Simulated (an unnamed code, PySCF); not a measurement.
C₂H₁₂N₂Si₂, SMILES C[SiH2]CN[SiH2]N. Atoms are numbered in the order given.

```xyz
18

C     -2.8093     0.8010    -0.8917
Si    -1.7714    -0.7630    -0.7595
C     -0.5968    -0.6615     0.7255
N      0.2040     0.5480     0.6728
Si     1.9234     0.6050     0.8202
N      2.5921    -0.5796    -0.2379
H     -2.1650     1.6878    -0.9992
H     -3.4718     0.7627    -1.7698
H     -3.4388     0.9365     0.0019
H     -0.9528    -0.9233    -2.0038
H     -2.6691    -1.9582    -0.6309
H     -1.1494    -0.7748     1.6801
H      0.0797    -1.5308     0.6621
H     -0.3196     1.4139     0.7205
H      2.2462     2.0463     0.5593
H      2.5015     0.2357     2.1552
H      2.4272    -0.5600    -1.2374
H      3.4449    -1.0704     0.0002
```

Geometry: PBE0-D3(BJ)/def2-SVP. The structure was generated by enumeration, and PubChem lists no compound with its InChIKey, so it may never have been made. Other conformers were not sampled.

Two levels are set side by side: PBE-D3(BJ)/def2-SVP (unnamed code) and PBE0-D3(BJ)/def2-SVP (unnamed code). Each level has its own optimised geometry; the coordinates shown are those of the second. Frequencies come from the Hessian of PySCF at each geometry. Differences are taken from unrounded values.

| quantity | PBE0-D3(BJ) |
|---|---|
| mean bond length (Å) | 1.367 |
| bond C1–Si2 (Å) | 1.882 |
| bond Si2–C3 (Å) | 1.896 |
| bond C3–N4 (Å) | 1.452 |
| bond N4–Si5 (Å) | 1.727 |
| bond Si5–N6 (Å) | 1.723 |
| bond C1–H7 (Å) | 1.101 |
| bond C1–H8 (Å) | 1.101 |
| bond C1–H9 (Å) | 1.101 |
| bond Si2–H10 (Å) | 1.498 |
| bond Si2–H11 (Å) | 1.500 |
| bond C3–H12 (Å) | 1.109 |
| bond C3–H13 (Å) | 1.103 |
| bond N4–H14 (Å) | 1.013 |
| bond Si5–H15 (Å) | 1.500 |
| bond Si5–H16 (Å) | 1.501 |
| bond N6–H17 (Å) | 1.013 |
| highest harmonic wavenumber (cm⁻¹) | 3729 |
| mean harmonic wavenumber (cm⁻¹) | 1298 |
| zero-point energy (kcal/mol) | 89.06 |

Task: What does PBE-D3(BJ) give, and how far is it from PBE0-D3(BJ)? (Estimate from the structure and the level; the computed values follow.)

Result: 
| quantity | PBE-D3(BJ) | PBE-D3(BJ) minus PBE0-D3(BJ) |
|---|---|---|
| mean bond length (Å) | 1.377 | 0.010 |
| bond C1–Si2 (Å) | 1.893 | 0.011 |
| bond Si2–C3 (Å) | 1.909 | 0.013 |
| bond C3–N4 (Å) | 1.460 | 0.009 |
| bond N4–Si5 (Å) | 1.740 | 0.013 |
| bond Si5–N6 (Å) | 1.738 | 0.014 |
| bond C1–H7 (Å) | 1.109 | 0.008 |
| bond C1–H8 (Å) | 1.108 | 0.008 |
| bond C1–H9 (Å) | 1.109 | 0.008 |
| bond Si2–H10 (Å) | 1.508 | 0.010 |
| bond Si2–H11 (Å) | 1.511 | 0.011 |
| bond C3–H12 (Å) | 1.118 | 0.009 |
| bond C3–H13 (Å) | 1.111 | 0.008 |
| bond N4–H14 (Å) | 1.022 | 0.009 |
| bond Si5–H15 (Å) | 1.512 | 0.012 |
| bond Si5–H16 (Å) | 1.513 | 0.012 |
| bond N6–H17 (Å) | 1.022 | 0.009 |
| highest harmonic wavenumber (cm⁻¹) | 3601 | -128 |
| mean harmonic wavenumber (cm⁻¹) | 1256 | -42 |
| zero-point energy (kcal/mol) | 86.19 | -2.87 |

Exact exchange shortens and stiffens bonds; PBE has none. Differences between two approximate levels are no errors against the true value.
